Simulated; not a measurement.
Effect of the nuclear size on neutral darmstadtium, [Rn] 5f14 6d9 7s1. Calculated with a radial shooting solver on a logarithmic mesh with Libxc functionals: Dirac Kohn-Sham, BLYP, spin-unpolarised, spherical densities, finite nucleus; open shells are shared between the two j in proportion to 2j + 1; Fermi nuclear charge, rms radius 6.05 fm. The rms radius is varied about that value; shifts are against it.

\begin{tabular}{lrrrrrrrrr}
rms radius (fm) & total energy shift (eV) & density at nucleus (e/bohr^3) & 1s1/2 shift (meV) & 2s1/2 shift (meV) & 6s1/2 shift (meV) & 6p1/2 shift (meV) & 7s1/2 shift (meV) & 6d5/2 shift (meV) & 7p1/2 (empty) shift (meV) \\ \hline
5.2473 & -552 & 3.311e+07 & -198000 & -41300 & -199 & -26.6 & -20.4 & 3.65 & -0.745 \\
5.7375 & -217 & 3.059e+07 & -78000 & -16200 & -78.0 & -10.5 & -8.01 & 1.44 & -0.294 \\
6.0522 & 0 & 2.918e+07 & 0.000 & 0.000 & 0.000 & 0.000 & 0.000 & 0.000 & 0.000 \\
6.2761 & 155 & 2.826e+07 & 55800 & 11600 & 55.8 & 7.52 & 5.72 & -1.03 & 0.211 \\
7.3595 & 915 & 2.453e+07 & 329000 & 68300 & 328 & 44.6 & 33.7 & -6.06 & 1.25 \\
\end{tabular}

Slopes of the eigenvalues against <r^2> in GHz/fm^2, as finite differences over the two radii next to the reference (eigenvalue slopes, not the field-shift constants of lines): 1s1/2 5000000, 2s1/2 1040000, 6s1/2 5000, 6p1/2 673, 7s1/2 513, 6d5/2 -92.1, 7p1/2 (empty) 18.9.

Cost: 5 timed runs behind this needed 0.22 to 0.23 s of wall time each (median 0.22 s), on one thread of Arm Neoverse V2. The hosts were shared, so the times are rough.
